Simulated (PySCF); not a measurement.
Ionisation energy of Pu⁷²⁺ by level of theory

Pu⁷²⁺ [Ar] 3d4 (5D) → Pu⁷³⁺ [Ar] 3d3 (4F), as a difference of total energies. Computed with PySCF 2.14 in an uncontracted even-tempered set (16 s from 24 bohr⁻², ratio 2.5; 10 p from 31 bohr⁻², ratio 2.5; 7 d from 31 bohr⁻², ratio 2.5; 4 f from 110 bohr⁻², ratio 2.7; 3 g from 170 bohr⁻², ratio 2.7), with the non-relativistic Hamiltonian (point nucleus). Correlated levels: outer shells: [Ne] frozen; virtual orbitals above 40 to 60 times the deepest correlated orbital energy dropped. The calculations carry no spin-orbit coupling.

| method | ionisation energy (eV) |
| --- | --- |
| UHF | 8933.9 |
| LDA | 8931.2 |
| PBE | 8930.1 |
| PBE0 | 8931.5 |
| r2SCAN | 8930.2 |
| BP86 | 8930.3 |
| M06-2X | 8935.8 |
| MP2 (outer shells) | 8933.4 |
| SCS-MP2 (outer shells) | 8932.8 |

Spin-orbit coupling is strong in these open shells (close to jj coupling). The scalar numbers leave it out and a first-order estimate fails, so it can dominate the gap to the real levels.

All relativistic terms are absent from these numbers, so their closeness to the reference says little about the methods.

For comparison: 9130 ± 70 eV (theoretical estimate listed by NIST; NIST Atomic Spectra Database, ionization energies).
